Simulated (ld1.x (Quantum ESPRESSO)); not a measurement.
# Logarithmic derivatives: ytterbium, PAW

```
Element                 : Yb
Generator               : ld1.x (Quantum ESPRESSO) 7.5
Type                    : PAW
Functional              : LDA (PZ)
Relativity              : fully relativistic
Frozen core             : [Kr] 4d10
Valence charge          : 24
Reference configuration : 4f14 5s2 5p6 5d0 6s1.75 6p0 (charge +0.25)
Partial waves           : 5s (bound): rcut 1.75, rcutus 2.10 bohr; 6s (bound): rcut 1.75, rcutus 2.10 bohr; 5p (bound): rcut 2.10, rcutus 2.75 bohr; 6p (bound, empty): rcut 2.10, rcutus 2.75 bohr; 5d (bound, empty): rcut 3.40, rcutus 3.65 bohr; 5d channel at 4.05 Ry: rcut 3.40, rcutus 3.65 bohr; 4f (bound): rcut 0.55, rcutus 0.65 bohr; 4f channel at 0.9 Ry: rcut 0.55, rcutus 0.65 bohr
Local potential         : all-electron potential smoothed inside 2.60 bohr (lloc = -2)
Core correction         : a·sin(br)/r model core, default radius (ld1.x builds one for every PAW set, though the input has nlcc=.false.)
Augmentation charge     : PSQ, inside the norm-conserving radii
```

Open shells are filled in proportion to 2j + 1 (rel_dist='average').

The phase is arctan(r·u′/u) with u = r·R(r), unwrapped; energies in Ry, scanned from -6 to 5 Ry. A pole is an energy at which the radial function vanishes at the test radius. The pseudo phase is shifted by a multiple of π to meet the all-electron one at the reference energy, and phase errors are pseudo minus all-electron; the curves can meet again beyond the range given. Levels narrower than the energy grid can be missing from the lists of poles.

For each channel, where are the poles, and over which energies does the pseudopotential scatter like the atom?

```csv
channel,radius (bohr),reference energy (Ry),"poles, all-electron","poles, pseudo",unbroken range about the reference energy with phases within 0.05 rad,phase error 1 Ry above the reference energy (rad)
s,3.94,-0.40,"0.28, 4.00","0.28, 3.98",the whole range,-0.000
p3/2,3.94,-0.16,"-2.00, 1.12","-2.00, 1.12, 4.88",below 2.5,-0.001
d3/2,3.94,-0.17,"0.08, 2.56","0.12, 2.92",below 0.2,+0.362
d5/2,3.94,-0.15,"0.12, 2.62","0.16, 2.93",below 0.2,+0.303
f5/2,3.94,-0.41,"1.88, 4.99",1.88,below 3.0,+0.000
```

The ghost test of this file was not conclusive.

Phases in the d3/2 channel:

```
E (Ry)  all-electron  pseudo
 -6.00         1.466   1.467
 -5.74         1.464   1.464
 -5.48         1.461   1.462
 -5.22         1.458   1.459
 -4.96         1.455   1.456
 -4.70         1.452   1.453
 -4.44         1.448   1.450
 -4.18         1.444   1.446
 -3.92         1.440   1.442
 -3.66         1.435   1.438
 -3.40         1.430   1.433
 -3.14         1.424   1.427
 -2.88         1.417   1.421
 -2.62         1.409   1.414
 -2.36         1.400   1.405
 -2.10         1.389   1.395
 -1.84         1.375   1.383
 -1.58         1.358   1.367
 -1.32         1.334   1.346
 -1.06         1.300   1.315
 -0.80         1.242   1.263
 -0.54         1.113   1.143
 -0.28         0.397   0.436
 -0.02        -1.434  -1.410
  0.24        -1.701  -1.640
  0.50        -1.856  -1.735
  0.76        -2.092  -1.816
  1.02        -2.802  -1.922
  1.28        -3.998  -2.120
  1.54        -4.398  -2.680
  1.80        -4.545  -3.843
  2.06        -4.623  -4.352
  2.32        -4.675  -4.535
  2.58        -4.715  -4.630
  2.84        -4.750  -4.695
  3.10        -4.785  -4.748
  3.36        -4.824  -4.801
  3.62        -4.877  -4.864
  3.88        -4.962  -4.958
  4.14        -5.143  -5.140
  4.40        -5.776  -5.663
  4.66        -7.106  -6.850
  4.92        -7.516  -7.382
```

Time and hardware: the run behind this needed 5.7 s of wall time on one thread (processor not recorded).
